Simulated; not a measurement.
Task: Coulomb parameter of the 4f shell of the cerium ion Ce+ in the model configuration [Xe] 4f2 5d1, as a second difference U = [E(n + 0.5) + E(n - 0.5) - 2 E(n)] / (0.5)^2 with all orbitals relaxed. "Bare": the charge of the atom changes with n. "Screened": the 5d shell takes up the change at fixed total charge, which measures U(4f,4f) + U(5d,5d) - 2 U(4f,5d). All-electron calculation, scalar-relativistic Kohn-Sham, r2SCAN, spin-unpolarised, spherical densities, finite nucleus; meta-GGA in the generalised Kohn-Sham scheme; Fermi nuclear charge, rms radius 4.8771 fm. Program: a radial shooting solver on a logarithmic mesh with Libxc functionals. Estimate both.

Result: U(bare) = 10.008 eV, U(screened by 5d) = 2.650 eV, against the Slater integral F0(4f,4f) = 20.126 eV with frozen orbitals.

Run times: 5 timed runs behind this took 0.09 to 0.27 s of wall time each (median 0.11 s), on one thread (processor not recorded).
